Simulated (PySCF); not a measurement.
Ionisation energy along the 17-electron series

Calculated with PySCF 2.14 and a two-component X2C-1e Hamiltonian (Gaussian nucleus, no Breit or QED terms), each ion in its own even-tempered basis scaled to its charge; GMP2 freezes 1s2 and drops the highest virtual spinors. Values in eV. NIST values: (m) measured, (s) semi-empirical, (t) theoretical.

| ion | configuration | GHF (spin-free) | GMP2 (spin-free) | GHF (screened spin-orbit) | GMP2 (screened spin-orbit) | NIST |
| --- | --- | --- | --- | --- | --- | --- |
| Db⁸⁸⁺ | [Ne] 3s2 3p5 | 14008.9 | 14010.3 | 13501.1 | 13502.4 | 13500 ± 300 (t) |
| Sg⁸⁹⁺ | [Ne] 3s2 3p5 | 14336.3 | 14337.9 | 13805.3 | 13806.8 | 13800 ± 300 (t) |
| Bh⁹⁰⁺ | [Ne] 3s2 3p5 | 14668.4 | 14670.0 | 14113.3 | 14114.8 | 14100 ± 300 (t) |

Between Z = 105 and Z = 107 the GMP2 (screened spin-orbit) value grows as Z to the power 2.35.
